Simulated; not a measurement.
# Abstraction of H: C2H2Cl2Si + C2HF2Si → SiH(CC)Cl2 + C2H2F2Si

Species: C2H2Cl2Si `C#C[SiH](Cl)Cl`, singlet; C2HF2Si `C#C[Si](F)F`, doublet; SiH(CC)Cl2, doublet; C2H2F2Si `C#C[SiH](F)F`, singlet. A radical takes H: the energy is the difference in strength between the C–H bond broken and the Si–H bond made.

Shapes, held fixed at every level: PBE0-D4/def2-TZVP. Programs: an electronic-structure code. The zero-point and thermal change to 298 K, harmonic and unscaled (PBE0-D4/def2-TZVP), is -5.5 kJ/mol.

**Question.** Estimate ΔH(298 K) of this reaction.

**Answer.** B2PLYP/def2-TZVPP gives ΔH(298 K) = +155.2 kJ/mol; the levels span +86.4 to +158.5. The median of the levels is +150.8. No measured value is set beside it here. Spin contamination: SiH(CC)Cl2 (⟨S²⟩ up to 1.18). Open shells run unrestricted. Core time is wall time times threads, on shared x86 and Arm servers, and rough.

```json
{"level": "HF/def2-SVP", "kind": "Hartree–Fock", "ΔH(298 K) (kJ/mol)": "+86.4", "core time (sum over the molecules)": "–"}
{"level": "HF/def2-TZVPP", "kind": "Hartree–Fock", "ΔH(298 K) (kJ/mol)": "+94.0", "core time (sum over the molecules)": "–"}
{"level": "r2SCAN-D4/def2-TZVPP", "kind": "meta-GGA", "ΔH(298 K) (kJ/mol)": "+150.8", "core time (sum over the molecules)": "91 s"}
{"level": "B3LYP-D4/def2-TZVPP", "kind": "global hybrid", "ΔH(298 K) (kJ/mol)": "+156.5", "core time (sum over the molecules)": "81 s"}
{"level": "PBE0-D4/def2-TZVPP", "kind": "global hybrid", "ΔH(298 K) (kJ/mol)": "+158.5", "core time (sum over the molecules)": "60 s"}
{"level": "r2SCAN0-D4/def2-TZVPP", "kind": "global hybrid", "ΔH(298 K) (kJ/mol)": "+146.8", "core time (sum over the molecules)": "1.8 min"}
{"level": "B2PLYP/def2-TZVPP", "kind": "double hybrid", "ΔH(298 K) (kJ/mol)": "+155.2", "core time (sum over the molecules)": "98 s"}
```

Timing: 32 timed runs behind this (inputs of 6 to 7 atoms) took 1.9 s to 4.8 min of wall time each (median 8.5 s), on 2 to 4 threads of Arm Neoverse V1 or Arm Neoverse V2 (where recorded). Among them: PBE0-D4/def2-TZVPP single point (4 runs), 2.7 to 8 s each; B3LYP-D4/def2-TZVPP single point (4 runs), 3.4 to 13 s each; r2SCAN0-D4/def2-TZVPP single point (4 runs), 5.5 to 14 s each; PBE0-D4/def2-TZVP vibrational analysis (4 runs), 66 s to 4.8 min each. The times give a sense of scale, and aren't a controlled comparison. Some hosts were shared, so the times are rough. The program was a development build.
